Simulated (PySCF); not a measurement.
PySCF job for CH10N2Si2, SMILES NC[SiH2][SiH2]N, PBE0/def2-TZVP. Coordinates come from a B3LYP-D3(BJ)/def2-SVP optimisation. The structure was generated by enumeration, and PubChem lists no compound with its InChIKey, so it may never have been made. The values are those of a single conformer.

```python
import numpy as np
from pyscf import gto, scf, dft, lo
from pyscf.data import radii
from pyscf.prop.polarizability import rks as pol

mol = gto.M(
    atom='''
    N    -2.62725472   -0.76234981    0.06157978
    C    -2.09381200    0.57714360    0.34388949
    Si   -0.36863711    0.92804628   -0.41466301
    Si    1.26129347   -0.56116136    0.42650693
    N     2.84265758   -0.47746682   -0.31124582
    H    -2.00086744   -1.48354054    0.42036390
    H    -2.68310947   -0.91773338   -0.94565215
    H    -2.81291802    1.33210270   -0.01917525
    H    -2.05173898    0.72293942    1.43736759
    H    -0.46943047    0.73516830   -1.89900461
    H     0.07208533    2.34348147   -0.18141189
    H     1.43018396   -0.30623260    1.89017340
    H     0.75048407   -1.95697543    0.24752897
    H     2.92536415   -0.74769650   -1.28820089
    H     3.39780977    0.35795231   -0.14347871
    ''',
    basis='def2-TZVP',
    charge=0,
    spin=0,
    max_memory=1600,
    verbose=4,
)
mf = dft.RKS(mol, xc='pbe0').density_fit(auxbasis='def2-universal-jkfit')
mf.grids.level = 3
mf.conv_tol = 1e-10
mf.max_cycle = 100
mf.kernel()
mf.analyze()

# [left out here: the lines that compute and print the populations, bond orders and multipoles]
```

Output:

```
PySCF version 2.14.0

[INPUT] verbose = 4
[INPUT] num. atoms = 15
[INPUT] num. electrons = 58
[INPUT] charge = 0
[INPUT] spin (= nelec alpha-beta = 2S) = 0
[INPUT] symmetry False subgroup None
[INPUT] Mole.unit = angstrom
[INPUT] Symbol           X                Y                Z      unit          X                Y                Z       unit  Magmom
[INPUT]  1 N     -2.627254720000  -0.762349810000   0.061579780000 AA   -4.964791880271  -1.440632352014   0.116368919011 Bohr   0.0
[INPUT]  2 C     -2.093812000000   0.577143600000   0.343889490000 AA   -3.956731236328   1.090643338546   0.649856953216 Bohr   0.0
[INPUT]  3 Si    -0.368637110000   0.928046280000  -0.414663010000 AA   -0.696623177251   1.753753300121  -0.783599522888 Bohr   0.0
[INPUT]  4 Si     1.261293470000  -0.561161360000   0.426506930000 AA    2.383499221002  -1.060441282088   0.805981287929 Bohr   0.0
[INPUT]  5 N      2.842657580000  -0.477466820000  -0.311245820000 AA    5.371844292119  -0.902281523367  -0.588169357216 Bohr   0.0
[INPUT]  6 H     -2.000867440000  -1.483540540000   0.420363900000 AA   -3.781091473160  -2.803485315289   0.794372643654 Bohr   0.0
[INPUT]  7 H     -2.683109470000  -0.917733380000  -0.945652150000 AA   -5.070342060527  -1.734264743571  -1.787023572606 Bohr   0.0
[INPUT]  8 H     -2.812918020000   1.332102700000  -0.019175250000 AA   -5.315644668654   2.517309272794  -0.036235970870 Bohr   0.0
[INPUT]  9 H     -2.051738980000   0.722939420000   1.437367590000 AA   -3.877224751294   1.366157508452   2.716231085426 Bohr   0.0
[INPUT] 10 H     -0.469430470000   0.735168300000  -1.899004610000 AA   -0.887095022826   1.389266742462  -3.588598622186 Bohr   0.0
[INPUT] 11 H      0.072085330000   2.343481470000  -0.181411890000 AA    0.136221531299   4.428538156293  -0.342818787840 Bohr   0.0
[INPUT] 12 H      1.430183960000  -0.306232600000   1.890173400000 AA    2.702655992146  -0.578695744413   3.571910053938 Bohr   0.0
[...]
MO #213 energy= 5.33087798878534   occ= 0
MO #214 energy= 5.49686124814012   occ= 0
MO #215 energy= 5.65629191513349   occ= 0
MO #216 energy= 5.77141623212476   occ= 0
MO #217 energy= 6.23116739521333   occ= 0
MO #218 energy= 6.2581259315514    occ= 0
MO #219 energy= 6.2939158241359    occ= 0
MO #220 energy= 6.3950428603992    occ= 0
MO #221 energy= 6.53240823219676   occ= 0
MO #222 energy= 6.6229195436881    occ= 0
MO #223 energy= 10.9397103629985   occ= 0
MO #224 energy= 11.0259811523571   occ= 0
MO #225 energy= 22.3443846503561   occ= 0
MO #226 energy= 31.7812642178649   occ= 0
MO #227 energy= 31.9835463361106   occ= 0
 ** Mulliken pop on meta-lowdin orthogonal AOs  **
 ** Mulliken pop  **
pop of  0 N 1s            1.99993
pop of  0 N 2s            1.36077
pop of  0 N 3s            0.00444
pop of  0 N 4s            0.00087
pop of  0 N 5s            0.00002
pop of  0 N 2px           1.64640
pop of  0 N 2py           1.14461
pop of  0 N 2pz           1.30383
pop of  0 N 3px           0.02202
pop of  0 N 3py           0.00249
pop of  0 N 3pz           0.00548
pop of  0 N 4px           0.00114
pop of  0 N 4py           0.00028
pop of  0 N 4pz           0.00064
pop of  0 N 3dxy          0.00291
pop of  0 N 3dyz          0.00013
pop of  0 N 3dz^2         0.00280
pop of  0 N 3dxz          0.00197
pop of  0 N 3dx2-y2       0.00145
pop of  0 N 4dxy          0.00007
pop of  0 N 4dyz          0.00012
pop of  0 N 4dz^2         0.00005
pop of  0 N 4dxz          0.00014
pop of  0 N 4dx2-y2       0.00011
pop of  0 N 4f-3          0.00012
pop of  0 N 4f-2          0.00011
pop of  0 N 4f-1          0.00007
pop of  0 N 4f+0          0.00060
pop of  0 N 4f+1          0.00008
pop of  0 N 4f+2          0.00007
pop of  0 N 4f+3          0.00035
pop of  1 C 1s            1.99991
pop of  1 C 2s            1.05595
pop of  1 C 3s            0.00200
pop of  1 C 4s            0.00180
pop of  1 C 5s            0.00014
pop of  1 C 2px           1.14673
pop of  1 C 2py           0.95302
pop of  1 C 2pz           1.13883
pop of  1 C 3px           0.00259
pop of  1 C 3py           0.00286
pop of  1 C 3pz           0.00157
pop of  1 C 4px           0.00101
pop of  1 C 4py           0.00089
pop of  1 C 4pz           0.00050
pop of  1 C 3dxy          0.00246
pop of  1 C 3dyz          0.00196
pop of  1 C 3dz^2         0.00115
pop of  1 C 3dxz          0.00070
pop of  1 C 3dx2-y2       0.00227
pop of  1 C 4dxy          0.00050
pop of  1 C 4dyz          0.00021
pop of  1 C 4dz^2         0.00038
pop of  1 C 4dxz          0.00027
pop of  1 C 4dx2-y2       0.00019
pop of  1 C 4f-3          0.00026
pop of  1 C 4f-2          0.00005
pop of  1 C 4f-1          0.00009
pop of  1 C 4f+0          0.00089
pop of  1 C 4f+1          0.00003
pop of  1 C 4f+2          0.00005
pop of  1 C 4f+3          0.00051
pop of  2 Si 1s           1.99999
pop of  2 Si 2s           1.99972
pop of  2 Si 3s           1.12194
pop of  2 Si 4s           0.00225
pop of  2 Si 5s           0.00023
pop of  2 Si 2px          1.99988
pop of  2 Si 2py          1.99988
pop of  2 Si 2pz          1.99988
pop of  2 Si 3px          0.79649
pop of  2 Si 3py          0.88634
pop of  2 Si 3pz          0.84770
pop of  2 Si 4px          0.00695
pop of  2 Si 4py          0.00617
pop of  2 Si 4pz          0.00607
pop of  2 Si 5px          0.00087
pop of  2 Si 5py          0.00047
pop of  2 Si 5pz          0.00038
pop of  2 Si 6px          0.00004
pop of  2 Si 6py          0.00003
pop of  2 Si 6pz          0.00004
pop of  2 Si 3dxy         0.00814
pop of  2 Si 3dyz         0.00386
pop of  2 Si 3dz^2        0.00825
pop of  2 Si 3dxz         0.00464
pop of  2 Si 3dx2-y2      0.00482
pop of  2 Si 4dxy         0.00116
pop of  2 Si 4dyz         0.00025
pop of  2 Si 4dz^2        0.00258
pop of  2 Si 4dxz         0.00067
pop of  2 Si 4dx2-y2      0.00192
pop of  2 Si 4f-3         0.00056
pop of  2 Si 4f-2         0.00019
pop of  2 Si 4f-1         0.00026
pop of  2 Si 4f+0         0.00108
pop of  2 Si 4f+1         0.00014
pop of  2 Si 4f+2         0.00016
pop of  2 Si 4f+3         0.00091
pop of  3 Si 1s           1.99999
pop of  3 Si 2s           1.99972
pop of  3 Si 3s           1.06770
pop of  3 Si 4s           0.00264
pop of  3 Si 5s           0.00022
pop of  3 Si 2px          1.99989
pop of  3 Si 2py          1.99989
pop of  3 Si 2pz          1.99989
pop of  3 Si 3px          0.67075
pop of  3 Si 3py          0.87190
pop of  3 Si 3pz          0.80829
pop of  3 Si 4px          0.00878
pop of  3 Si 4py          0.00856
pop of  3 Si 4pz          0.00721
pop of  3 Si 5px          0.00124
pop of  3 Si 5py          0.00023
pop of  3 Si 5pz          0.00044
pop of  3 Si 6px          0.00008
pop of  3 Si 6py          0.00003
pop of  3 Si 6pz          0.00005
pop of  3 Si 3dxy         0.01489
pop of  3 Si 3dyz         0.00535
pop of  3 Si 3dz^2        0.01122
pop of  3 Si 3dxz         0.00805
pop of  3 Si 3dx2-y2      0.00587
pop of  3 Si 4dxy         0.00133
pop of  3 Si 4dyz         0.00043
pop of  3 Si 4dz^2        0.00266
pop of  3 Si 4dxz         0.00094
pop of  3 Si 4dx2-y2      0.00242
pop of  3 Si 4f-3         0.00056
pop of  3 Si 4f-2         0.00014
pop of  3 Si 4f-1         0.00020
pop of  3 Si 4f+0         0.00089
pop of  3 Si 4f+1         0.00024
pop of  3 Si 4f+2         0.00017
pop of  3 Si 4f+3         0.00075
pop of  4 N 1s            1.99993
pop of  4 N 2s            1.35170
pop of  4 N 3s            0.00203
pop of  4 N 4s            0.00198
pop of  4 N 5s            0.00010
pop of  4 N 2px           1.45096
pop of  4 N 2py           1.50645
pop of  4 N 2pz           1.37235
pop of  4 N 3px           0.01075
pop of  4 N 3py           0.01477
pop of  4 N 3pz           0.00644
pop of  4 N 4px           0.00112
pop of  4 N 4py           0.00085
pop of  4 N 4pz           0.00083
pop of  4 N 3dxy          0.00167
pop of  4 N 3dyz          0.00080
pop of  4 N 3dz^2         0.00202
pop of  4 N 3dxz          0.00103
pop of  4 N 3dx2-y2       0.00198
pop of  4 N 4dxy          0.00024
pop of  4 N 4dyz          0.00010
pop of  4 N 4dz^2         0.00008
pop of  4 N 4dxz          0.00026
pop of  4 N 4dx2-y2       0.00019
pop of  4 N 4f-3          0.00011
pop of  4 N 4f-2          0.00016
pop of  4 N 4f-1          0.00033
pop of  4 N 4f+0          0.00047
pop of  4 N 4f+1          0.00010
pop of  4 N 4f+2          0.00018
pop of  4 N 4f+3          0.00050
pop of  5 H 1s            0.77044
pop of  5 H 2s            0.00517
pop of  5 H 3s            0.00354
pop of  5 H 2px           0.00154
pop of  5 H 2py           0.00067
pop of  5 H 2pz           0.00078
pop of  6 H 1s            0.77034
pop of  6 H 2s            0.00504
pop of  6 H 3s            0.00357
pop of  6 H 2px           0.00189
pop of  6 H 2py           0.00020
pop of  6 H 2pz           0.00088
pop of  7 H 1s            0.86812
pop of  7 H 2s            0.00427
pop of  7 H 3s            0.00229
pop of  7 H 2px           0.00043
pop of  7 H 2py           0.00033
pop of  7 H 2pz           0.00024
pop of  8 H 1s            0.87074
pop of  8 H 2s            0.00413
pop of  8 H 3s            0.00228
pop of  8 H 2px           0.00015
pop of  8 H 2py           0.00011
pop of  8 H 2pz           0.00074
pop of  9 H 1s            1.08752
pop of  9 H 2s            0.00276
pop of  9 H 3s            0.00059
pop of  9 H 2px           0.00005
pop of  9 H 2py           0.00007
pop of  9 H 2pz           0.00301
pop of  10 H 1s           1.08218
pop of  10 H 2s           0.00325
pop of  10 H 3s           0.00074
pop of  10 H 2px          0.00027
pop of  10 H 2py          0.00282
pop of  10 H 2pz          0.00010
pop of  11 H 1s           1.08870
pop of  11 H 2s           0.00321
pop of  11 H 3s           0.00074
pop of  11 H 2px          0.00016
pop of  11 H 2py          0.00018
pop of  11 H 2pz          0.00336
pop of  12 H 1s           1.09522
pop of  12 H 2s           0.00305
pop of  12 H 3s           0.00084
pop of  12 H 2px          0.00037
pop of  12 H 2py          0.00313
pop of  12 H 2pz          0.00017
pop of  13 H 1s           0.75223
pop of  13 H 2s           0.00515
pop of  13 H 3s           0.00366
pop of  13 H 2px          0.00076
pop of  13 H 2py          0.00099
pop of  13 H 2pz          0.00087
pop of  14 H 1s           0.75169
pop of  14 H 2s           0.00519
pop of  14 H 3s           0.00366
pop of  14 H 2px          0.00099
pop of  14 H 2py          0.00117
pop of  14 H 2pz          0.00047
 [note: PySCF takes these on meta-Lowdin orbitals]
 ** Mulliken atomic charges  **
charge of    0N =     -0.50406
charge of    1C =     -0.31977
charge of    2Si =      0.28510
charge of    3Si =      0.49639
charge of    4N =     -0.73047
charge of    5H =      0.21785
charge of    6H =      0.21808
charge of    7H =      0.12434
charge of    8H =      0.12187
charge of    9H =     -0.09400
charge of   10H =     -0.08936
charge of   11H =     -0.09635
charge of   12H =     -0.10278
charge of   13H =      0.23634
charge of   14H =      0.23684
Dipole moment(X, Y, Z, Debye):  1.13761,  0.54851, -1.11900
Mulliken charges [-0.489  -0.2464  0.04    0.2451 -0.6357  0.2252  0.2258  0.1338  0.1334
 -0.0271 -0.0318 -0.0218 -0.0344  0.2414  0.2415] spin [0. 0. 0. 0. 0. 0. 0. 0. 0. 0. 0. 0. 0. 0. 0.]
lowdin charges [-0.1804 -0.4841  0.1319  0.0645 -0.2959  0.1491  0.1511  0.135   0.1349
 -0.0289 -0.0292 -0.0301 -0.0341  0.158   0.1582] spin [0. 0. 0. 0. 0. 0. 0. 0. 0. 0. 0. 0. 0. 0. 0.]
meta_lowdin charges [-0.5041 -0.3198  0.2851  0.4964 -0.7305  0.2179  0.2181  0.1243  0.1219
 -0.094  -0.0894 -0.0963 -0.1028  0.2363  0.2368] spin [0. 0. 0. 0. 0. 0. 0. 0. 0. 0. 0. 0. 0. 0. 0.]
IAO charges [-0.5817 -0.4134  0.3782  0.622  -0.8564  0.2505  0.2508  0.1534  0.1512
 -0.1205 -0.1159 -0.125  -0.1318  0.2691  0.2696] spin [0. 0. 0. 0. 0. 0. 0. 0. 0. 0. 0. 0. 0. 0. 0.]
bond order N1-C2: Mayer 1.016, Wiberg (Lowdin) 1.463
bond order N1-Si3: Mayer 0.061, Wiberg (Lowdin) 0.166
bond order C2-Si3: Mayer 0.994, Wiberg (Lowdin) 1.164
bond order Si3-Si4: Mayer 0.943, Wiberg (Lowdin) 1.095
bond order Si4-N5: Mayer 1.121, Wiberg (Lowdin) 1.529
bond order N1-H6: Mayer 0.940, Wiberg (Lowdin) 0.959
bond order N1-H7: Mayer 0.936, Wiberg (Lowdin) 0.958
bond order C2-H8: Mayer 0.936, Wiberg (Lowdin) 0.870
bond order C2-H9: Mayer 0.942, Wiberg (Lowdin) 0.872
bond order Si3-H10: Mayer 0.940, Wiberg (Lowdin) 0.920
bond order Si3-H11: Mayer 0.927, Wiberg (Lowdin) 0.923
bond order Si4-H12: Mayer 0.939, Wiberg (Lowdin) 0.929
bond order Si4-H13: Mayer 0.937, Wiberg (Lowdin) 0.927
bond order N5-H14: Mayer 0.915, Wiberg (Lowdin) 0.957
bond order N5-H15: Mayer 0.915, Wiberg (Lowdin) 0.957
dipole / D [ 1.1376  0.5485 -1.119 ] traceless quadrupole (Buckingham) / D A [[-4.2244  2.4936 -1.3621]
 [ 2.4936  0.2931  3.7427]
 [-1.3621  3.7427  3.9314]]
ESP charges [-0.9798  0.3059 -0.2627  0.6263 -1.0222  0.359   0.3789  0.0509  0.0252
 -0.0123 -0.0155 -0.1105 -0.1298  0.3943  0.3923]
Isotropic polarizability 86.7426191097
Polarizability anisotropy 22.134012233
 [note: both in bohr^3; PySCF takes this anisotropy from the diagonal elements alone, so it depends on the axes; the off-diagonal elements (xy -3.26, xz 0.38, yz -2.96) make the rotation-invariant value larger]
```

The run converged.
